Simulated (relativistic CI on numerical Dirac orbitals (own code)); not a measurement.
Electric-dipole lines of At27+

Computed by Dirac-Coulomb-Breit CI, separate exchange-only KLI orbitals for each configuration, QED by a radiative potential, unscaled Slater integrals (own radial code, finite nucleus).

CI space (outside the closed core [Ar] 3d10): 4s²4p⁶4d¹⁰4f¹², 4s²4p⁶4d¹⁰4f¹¹5s, 4s²4p⁶4d¹⁰4f¹⁰5s², 4s²4p⁶4d⁹4f¹³, 4s²4p⁶4d¹⁰4f¹¹5p, 4s²4p⁶4d¹⁰4f¹⁰5s5p, 4s²4p⁶4d⁸4f¹⁴, 4s²4p⁶4d¹⁰4f¹⁰5p², 4s²4p⁶4d¹⁰4f¹¹5d, 4s²4p⁶4d¹⁰4f¹⁰5s5d, 4s²4p⁵4d¹⁰4f¹³, 4s²4p⁶4d⁹4f¹¹5s², 4s²4p⁶4d⁹4f¹²5s, 4s²4p⁶4d¹⁰4f¹¹5f, 4s²4p⁶4d¹⁰4f¹¹6s, 4s²4p⁶4d⁹4f¹²5p, 4s²4p⁶4d¹⁰4f¹¹6p, 4s4p⁶4d¹⁰4f¹³, 4s²4p⁶4d¹⁰4f¹¹5g, 4s²4p⁶4d⁸4f¹³5s, 4s²4p⁴4d¹⁰4f¹⁴, 4s²4p⁶4d¹⁰4f¹¹6d, 4s²4p⁶4d¹⁰4f¹¹7s, 4s²4p⁶4d¹⁰4f¹¹6g, 4s²4p⁵4d⁹4f¹⁴, 4s²4p⁵4d¹⁰4f¹²5s, 4p⁶4d¹⁰4f¹⁴, 4s4p⁶4d¹⁰4f¹¹5s², 4s4p⁶4d⁹4f¹⁴, 4s4p⁶4d⁹4f¹³5s, 4s4p⁶4d¹⁰4f¹²5s, 4s²4p⁴4d¹⁰4f¹³5s, 4s4p⁵4d¹⁰4f¹⁴, 4s4p⁶4d¹⁰4f¹²6s, 4s4p⁶4d¹⁰4f¹²7s. Levels of other configurations are missing.

```tsv
λ vac (nm)	Lower	Upper	A (s⁻¹)	log gf	S velocity/length
11.889	4s²4p⁶4d¹⁰4f¹¹5s ⁵I°8 [14]	4s²4p⁶4d¹⁰4f¹¹5p ⁵I8 [179]	1.16e+11	0.62	0.93
11.929	4s²4p⁶4d¹⁰4f¹¹5s ⁵G°5 [37]	4s²4p⁶4d¹⁰4f¹¹5p ⁵H6 [225]	1.60e+11	0.65	1.07
11.929	4s²4p⁶4d¹⁰4f¹¹5s ³P°2 [20]	4s²4p⁶4d¹⁰4f¹¹5p ³D3 [193]	1.69e+11	0.40	0.98
11.931	4s²4p⁶4d¹⁰4f¹¹5s ³H°6 [17]	4s²4p⁶4d¹⁰4f¹¹5p ³I7 [187]	1.69e+11	0.73	1.09
11.967	4s²4p⁶4d¹⁰4f¹¹5s ⁵I°7 [21]	4s²4p⁶4d¹⁰4f¹¹5p ⁵I7 [194]	1.12e+11	0.56	0.94
11.977	4s²4p⁶4d¹⁰4f¹¹5s ³G°4 [18]	4s²4p⁶4d¹⁰4f¹¹5p ³G3 [186]	1.65e+11	0.40	0.84
11.982	4s²4p⁶4d¹⁰4f¹¹5s ³H°5 [19]	4s²4p⁶4d¹⁰4f¹¹5p ³G4 [189]	1.39e+11	0.43	0.81
12.001	4s²4p⁶4d¹⁰4f¹¹5s ⁵I°6 [23]	4s²4p⁶4d¹⁰4f¹¹5p ³H5 [195]	1.25e+11	0.47	0.81
12.002	4s²4p⁶4d¹⁰4f¹¹5s ⁵G°6 [28]	4s²4p⁶4d¹⁰4f¹¹5p ⁵H7 [209]	1.67e+11	0.73	1.09
12.008	4s²4p⁶4d¹⁰4f¹¹5s ⁵F°5 [16]	4s²4p⁶4d¹⁰4f¹¹5p ³H6 [183]	1.37e+11	0.59	1.06
12.035	4s²4p⁶4d¹⁰4f¹¹5s ⁵I°8 [14]	4s²4p⁶4d¹⁰4f¹¹5p ⁵K9 [178]	1.84e+11	0.88	1.14
12.043	4s²4p⁶4d¹⁰4f¹¹5s ⁵F°5 [26]	4s²4p⁶4d¹⁰4f¹¹5p ⁵G6 [201]	1.49e+11	0.62	1.07
12.068	4s²4p⁶4d¹⁰4f¹¹5s ³I°7 [15]	4s²4p⁶4d¹⁰4f¹¹5p ³H6 [181]	1.61e+11	0.66	0.80
12.078	4s²4p⁶4d¹⁰4f¹¹5s ⁵I°7 [21]	4s²4p⁶4d¹⁰4f¹¹5p ⁵K8 [188]	1.76e+11	0.81	1.13
12.087	4s²4p⁶4d¹⁰4f¹¹5s ³I°7 [15]	4s²4p⁶4d¹⁰4f¹¹5p ³I7 [180]	1.20e+11	0.59	0.93
12.105	4s²4p⁶4d¹⁰4f¹¹5s ³I°7 [15]	4s²4p⁶4d¹⁰4f¹¹5p ⁵I8 [179]	6.67e+10	0.40	1.10
12.124	4s²4p⁶4d¹⁰4f¹¹5s ³K°8 [36]	4s²4p⁶4d¹⁰4f¹¹5p ³L9 [213]	1.80e+11	0.88	1.16
12.212	4s²4p⁶4d¹⁰4f¹¹5s ³L°9 [57]	4s²4p⁶4d¹⁰4f¹¹5p ³M10 [244]	1.78e+11	0.92	1.19
21.970	4s²4p⁶4d¹⁰4f¹¹5s ⁵I°8 [14]	4s²4p⁶4d¹⁰4f¹¹5p ⁵H7 [96]	2.11e+10	0.36	0.62
22.230	4s²4p⁶4d¹⁰4f¹¹5s ³I°7 [15]	4s²4p⁶4d¹⁰4f¹¹5p ³K8 [97]	1.70e+10	0.33	1.28
```

Terms are leading LS components. Brackets give the number of a level in order of energy, since labels repeat. The list gives strong lines, with weight on those to low levels, among the lowest 400 of 9968 levels, so that lines to higher ones, which can be the strongest, are missing. Levels whose partners in the same complex of configurations lie outside the list can be far off, and so can their lines. Rates are taken at the computed energies, electric ones in the length gauge. A velocity-to-length ratio far from 1 marks an uncertain rate.

At this charge transitions that keep the count of f electrons are usually good to a few per cent. Terms inside the open d or f shell come out 10 to 20 % too wide with unscaled integrals. Levels that differ in their count of f electrons can be misplaced by several ten thousand cm⁻¹, since the correlation energy of f electrons is missing or only estimated; rates across such gaps can be off by orders of magnitude.

From the table, what is the radiative lifetime of 4s²4p⁶4d¹⁰4f¹¹5p ⁵I8?

The listed rates from this level add up to about 1.82e+11 s⁻¹, 99 % of its decay; with all channels τ = 5.44e-12 s.

LS names give the leading component of a level, which can be under half, so a name can repeat, a term be missing and a line seem to break the LS rules.

The run behind this needed 17 s on one thread (processor not recorded).
